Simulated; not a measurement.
Trial structure: Sn(Me)4 (intended: SMILES [CH3][Sn]([CH3])([CH3])[CH3]), reference geometry (rough xTB geometry).

```xyz
17

C     -0.2994    -1.5293    -1.5414
Sn    -0.0005     0.0077    -0.0041
C     -0.0672     2.0061    -0.9164
C     -1.5849    -0.1655     1.5043
C      1.9506    -0.3087     0.9515
H     -1.1255    -1.2630    -2.1901
H     -0.5207    -2.4843    -1.0770
H      0.5940    -1.6387    -2.1449
H      0.6753     2.6547    -0.4650
H     -1.0437     2.4565    -0.7754
H      0.1326     1.9434    -1.9798
H     -2.5607    -0.1474     1.0321
H     -1.4845    -1.0958     2.0500
H     -1.5293     0.6555     2.2106
H      2.1929    -1.3651     0.9764
H      2.7289     0.2083     0.4006
H      1.9423     0.0657     1.9685
```
Charge 0, spin multiplicity 1.

Q: Where does a relaxation with PBE0/def2-TZVP with def2 ECPs, restricted as run take it?

A: After 16 energy evaluations the energy has fallen by 2.02 kcal/mol and the intended bonds are there. The end point (Td): minimum.

Final geometry:
Bond lengths (Å): C1–Sn2 2.150, C1–H6 1.091, C1–H7 1.091, C1–H8 1.091, Sn2–C3 2.150, Sn2–C4 2.150, Sn2–C5 2.150, C3–H9 1.091, C3–H10 1.091, C3–H11 1.091, C4–H12 1.091, C4–H13 1.091, C4–H14 1.091, C5–H15 1.091, C5–H16 1.091, C5–H17 1.091; angles (°): Sn2–C1–H6 110.4, Sn2–C1–H7 110.4, Sn2–C1–H8 110.4, H6–C1–H7 108.5, H6–C1–H8 108.5, H7–C1–H8 108.5, C1–Sn2–C3 109.5, C1–Sn2–C4 109.5, C1–Sn2–C5 109.5, C3–Sn2–C4 109.5, C3–Sn2–C5 109.4, C4–Sn2–C5 109.5, Sn2–C3–H9 110.4, Sn2–C3–H10 110.4, Sn2–C3–H11 110.4, H9–C3–H10 108.5, H9–C3–H11 108.5, H10–C3–H11 108.5, Sn2–C4–H12 110.4, Sn2–C4–H13 110.4, Sn2–C4–H14 110.4, H12–C4–H13 108.5, H12–C4–H14 108.5, H13–C4–H14 108.5, Sn2–C5–H15 110.4, Sn2–C5–H16 110.4, Sn2–C5–H17 110.4, H15–C5–H16 108.5, H15–C5–H17 108.5, H16–C5–H17 108.5.

Bonds are judged by distance (1.2 times the sum of covalent radii, 1.32 for bridging hydrogen, 1.5 where pieces are held stiffly; atoms across a flat four-ring of two O, N, S or halogen bridges, and doubly bridged s-block atoms, are not joined).
